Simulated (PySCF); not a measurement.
**Radial density of Po+ (polonium, charge +1)**

TPSS, [Xe] 4f14 5d10 6s2 6p3, high-spin 4S determinant. All numbers are calculated (PySCF 2.14, scalar relativity through the core potential, in cc-pVDZ-PP with ECP60MDF (4s3p2d, 23 functions)). This is the valence pseudo-density: the core potential removes the inner electrons and smooths the orbitals near the nucleus.

| r (bohr) | 4πr²ρ (e/bohr) | 4πr²(ρα − ρβ) |
| --- | --- | --- |
| 0.00931 | 2.156e-05 | 0.0000 |
| 0.0157 | 5.693e-05 | 0.0000 |
| 0.0264 | 0.0001335 | 0.0000 |
| 0.0443 | 0.0002370 | 0.0000 |
| 0.0746 | 0.0003468 | 0.0000 |
| 0.125 | 0.001671 | 0.0001 |
| 0.211 | 0.02149 | 0.0005 |
| 0.355 | 0.6013 | 0.0147 |
| 0.597 | 11.75 | 0.2426 |
| 1.00 | 20.85 | -0.0097 |
| 1.69 | 6.234 | 1.0137 |
| 2.84 | 1.728 | 1.1770 |
| 4.78 | 0.1349 | 0.1251 |
| 8.04 | 0.0004989 | 0.0005 |

Energies and moments cover only the electrons outside the core potential. Spin-orbit coupling, which splits the p, d and f shells strongly at this Z, is absent. Spin-orbit coupling is strong in this species (close to jj coupling), so the high-spin LS determinant is a model state, not a physical level.

Q: Where is the radial spin density 4πr²(ρα − ρβ) most negative, and why is it negative at all?

A: Around r = 1.00 bohr, down to -0.0097 e/bohr: exchange with the open shell polarises the paired shells in an unrestricted calculation.

Run time: the PySCF run behind this took 0.73 s of wall time on one thread of Arm Neoverse V2. The host was shared with other jobs, which can slow a run. Work shared with other runs, such as the integrals, isn't counted.
